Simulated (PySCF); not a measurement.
B(F)(OH)2(NH3) (BFH5NO2), SMILES N.FB(O)O (of its parts, which are bonded in the computed structure), neutral, multiplicity 1.

Geometry optimised at B3LYP-D3(BJ)/def2-SVP. The structure was generated by enumeration; whether it is a known compound was not checked. Other conformers were not sampled.

Calculation: B3LYP-D3(BJ)/def2-SVP run with PySCF.

Harmonic, unscaled wavenumbers; measured fundamentals usually lie a few per cent lower.

```json
[
 {"mode": "1", "ν (cm⁻¹)": "91", "IR (km/mol)": "0.0", "Raman (Å⁴/amu)": "0.0", "depolarisation": "–", "moving atoms (share of kinetic energy)": "H 98 %"},
 {"mode": "2", "ν (cm⁻¹)": "195", "IR (km/mol)": "64.0", "Raman (Å⁴/amu)": "1.5", "depolarisation": "0.72", "moving atoms (share of kinetic energy)": "H 69 %, O 19 %"},
 {"mode": "3", "ν (cm⁻¹)": "244", "IR (km/mol)": "12.4", "Raman (Å⁴/amu)": "0.3", "depolarisation": "0.66", "moving atoms (share of kinetic energy)": "O 46 %, H 24 %, N 15 %, F 13 %"},
 {"mode": "4", "ν (cm⁻¹)": "302", "IR (km/mol)": "38.3", "Raman (Å⁴/amu)": "0.4", "depolarisation": "0.66", "moving atoms (share of kinetic energy)": "H 50 %, O 18 %, N 15 %, F 14 %"},
 {"mode": "5", "ν (cm⁻¹)": "325", "IR (km/mol)": "63.1", "Raman (Å⁴/amu)": "1.5", "depolarisation": "0.57", "moving atoms (share of kinetic energy)": "H 73 %, F 10 %, N 9 %"},
 {"mode": "6", "ν (cm⁻¹)": "413", "IR (km/mol)": "11.9", "Raman (Å⁴/amu)": "1.4", "depolarisation": "0.58", "moving atoms (share of kinetic energy)": "N 40 %, H 21 %, O 20 %, F 15 %"},
 {"mode": "7", "ν (cm⁻¹)": "441", "IR (km/mol)": "6.6", "Raman (Å⁴/amu)": "0.7", "depolarisation": "0.71", "moving atoms (share of kinetic energy)": "O 40 %, F 32 %, H 18 %, B 9 %"},
 {"mode": "8", "ν (cm⁻¹)": "459", "IR (km/mol)": "19.3", "Raman (Å⁴/amu)": "2.2", "depolarisation": "0.74", "moving atoms (share of kinetic energy)": "O 39 %, H 38 %, N 10 %, F 9 %"},
 {"mode": "9", "ν (cm⁻¹)": "617", "IR (km/mol)": "198.7", "Raman (Å⁴/amu)": "2.4", "depolarisation": "0.02", "moving atoms (share of kinetic energy)": "B 45 %, H 20 %, O 18 %, F 14 %"},
 {"mode": "10", "ν (cm⁻¹)": "763", "IR (km/mol)": "6.8", "Raman (Å⁴/amu)": "1.8", "depolarisation": "0.74", "moving atoms (share of kinetic energy)": "H 61 %, N 19 %, F 15 %"},
 {"mode": "11", "ν (cm⁻¹)": "780", "IR (km/mol)": "13.3", "Raman (Å⁴/amu)": "1.7", "depolarisation": "0.73", "moving atoms (share of kinetic energy)": "H 63 %, N 21 %, O 13 %"},
 {"mode": "12", "ν (cm⁻¹)": "851", "IR (km/mol)": "142.1", "Raman (Å⁴/amu)": "1.3", "depolarisation": "0.08", "moving atoms (share of kinetic energy)": "O 57 %, B 18 %, F 17 %"},
 {"mode": "13", "ν (cm⁻¹)": "977", "IR (km/mol)": "170.2", "Raman (Å⁴/amu)": "3.0", "depolarisation": "0.69", "moving atoms (share of kinetic energy)": "H 68 %, O 18 %, B 9 %"},
 {"mode": "14", "ν (cm⁻¹)": "1070", "IR (km/mol)": "103.7", "Raman (Å⁴/amu)": "1.5", "depolarisation": "0.69", "moving atoms (share of kinetic energy)": "H 65 %, B 22 %, O 12 %"},
 {"mode": "15", "ν (cm⁻¹)": "1245", "IR (km/mol)": "189.0", "Raman (Å⁴/amu)": "2.2", "depolarisation": "0.37", "moving atoms (share of kinetic energy)": "H 65 %, B 16 %, N 14 %"},
 {"mode": "16", "ν (cm⁻¹)": "1249", "IR (km/mol)": "396.7", "Raman (Å⁴/amu)": "1.0", "depolarisation": "0.14", "moving atoms (share of kinetic energy)": "B 52 %, H 30 %, O 10 %"},
 {"mode": "17", "ν (cm⁻¹)": "1308", "IR (km/mol)": "319.1", "Raman (Å⁴/amu)": "0.7", "depolarisation": "0.37", "moving atoms (share of kinetic energy)": "B 71 %, O 15 %, H 13 %"},
 {"mode": "18", "ν (cm⁻¹)": "1602", "IR (km/mol)": "19.9", "Raman (Å⁴/amu)": "7.2", "depolarisation": "0.75", "moving atoms (share of kinetic energy)": "H 95 %"},
 {"mode": "19", "ν (cm⁻¹)": "1610", "IR (km/mol)": "19.2", "Raman (Å⁴/amu)": "6.9", "depolarisation": "0.75", "moving atoms (share of kinetic energy)": "H 95 %"},
 {"mode": "20", "ν (cm⁻¹)": "3461", "IR (km/mol)": "12.4", "Raman (Å⁴/amu)": "96.5", "depolarisation": "0.01", "moving atoms (share of kinetic energy)": "H 98 %"},
 {"mode": "21", "ν (cm⁻¹)": "3587", "IR (km/mol)": "43.9", "Raman (Å⁴/amu)": "46.0", "depolarisation": "0.75", "moving atoms (share of kinetic energy)": "H 92 %, N 8 %"},
 {"mode": "22", "ν (cm⁻¹)": "3595", "IR (km/mol)": "41.2", "Raman (Å⁴/amu)": "43.0", "depolarisation": "0.75", "moving atoms (share of kinetic energy)": "H 92 %, N 8 %"},
 {"mode": "23", "ν (cm⁻¹)": "3871", "IR (km/mol)": "43.8", "Raman (Å⁴/amu)": "82.4", "depolarisation": "0.24", "moving atoms (share of kinetic energy)": "H 94 %"},
 {"mode": "24", "ν (cm⁻¹)": "3882", "IR (km/mol)": "50.1", "Raman (Å⁴/amu)": "82.7", "depolarisation": "0.29", "moving atoms (share of kinetic energy)": "H 94 %"}
]
```
